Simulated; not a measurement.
Au+, configuration [Kr] 4d10 4f14 5s1.5 5p6 5d10 5f0.5 (fractional occupations, a model configuration). Calculated with a radial shooting solver on a logarithmic mesh with Libxc functionals: scalar-relativistic Kohn-Sham, PBE, spin-polarised, spherical densities, point nucleus; open shells are filled with parallel spins first (spin-orbit coupling, left out, can overturn this in heavy ions).

Radial electron density D(r) = 4 pi r^2 rho(r):

r (bohr)  D(r) (e/bohr)  spin D(r)
0.001057          11.31    0.00376
0.00126           14.60    0.00483
0.001491          18.51    0.00608
0.001777          23.56    0.00767
0.002103          29.43    0.00948
0.002507          36.76     0.0117
0.002966          44.94     0.0140
0.003537          54.67     0.0167
0.004184          64.87     0.0192
0.004989          76.07     0.0215
0.005901          86.60     0.0231
0.007037          96.55     0.0237
0.008324          104.0     0.0227
0.009926          108.6     0.0196
0.01174           109.5     0.0148
0.014             106.8    0.00861
0.01656           102.1    0.00310
0.01975           97.85   0.000521
0.02336           97.55    0.00400
0.02786           104.0     0.0158
0.03296           116.7     0.0332
0.0393            133.3     0.0513
0.04649           145.5     0.0582
0.05543           147.4     0.0462
0.06557           137.5     0.0211
0.07819           122.4    0.00323
0.0925            115.2     0.0206
0.1103            121.9     0.0752
0.1305            134.4      0.117
0.1556            135.7     0.0910
0.184             116.9     0.0162
0.2195            88.76   -0.00229
0.2596            75.20      0.104
0.3096            81.08      0.231
0.3662            89.45      0.190
0.4367            82.41     0.0246
0.5166            61.49     0.0200
0.616             39.33      0.325
0.7286            27.17      0.700
0.8689            22.28      0.844
1.028             19.44      0.669
1.226             15.28      0.357
1.45              10.64      0.130
1.729             6.415     0.0165
2.045             3.540    -0.0144
2.439             1.674    -0.0149
2.885            0.7086   -0.00772
3.44             0.2404  -0.000237
4.069           0.07337    0.00609
4.852           0.02620     0.0131
5.74            0.02638     0.0243
6.844           0.04150     0.0413
8.096           0.05837     0.0584
9.655           0.06723     0.0672
11.42           0.05310     0.0531
13.62           0.02864     0.0286
16.11           0.01141     0.0114
19.21          0.002781    0.00278
22.72         0.0004209   0.000421

D(r) has 5 maxima, at r = 0.0112, 0.0520, 0.145, 0.375, 9.58 bohr, and minima at 0.0217, 0.0932, 0.266, 5.21 bohr, inside which lie 1.88, 11.03, 30.00, 77.52 electrons.

The calculation behind this needed 0.73 s (wall time) on one thread (processor not recorded).
